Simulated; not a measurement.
Question: Name a neutral molecule of C, F, O, Si and H with size of the dipole moment (PBE/def2-TZVPP) between 1.55 and 1.85 D and LUMO energy (PBE0/def2-TZVPP) between -0.65 and -0.35 eV (PBE0-D4/def2-TZVP geometry).

Answer: `OC1(F)[SiH2][SiH2]1` (1.57 D, -0.58 eV); `FC1=C[SiH2]O1` (1.74 D, -0.46 eV); `F[SiH]1C=CO1` (1.76 D, -0.56 eV); `C=C(F)[SiH2]O` (1.75 D, -0.39 eV); `O[SiH]1CC=C1F` (1.83 D, -0.36 eV); `C=C(F)[SiH](O)O` (1.70 D, -0.55 eV). Other molecules can fit too; these were computed, each in one conformer that needn't be the lowest.

Wall times of runs on species here: PBE0-D4/def2-TZVP vibrational analysis (4 runs), 2.2 to 4.6 min each. They ran on 2 to 4 threads of Arm Neoverse V1 or Arm Neoverse V2 (where recorded). Some shared hosts; development build.
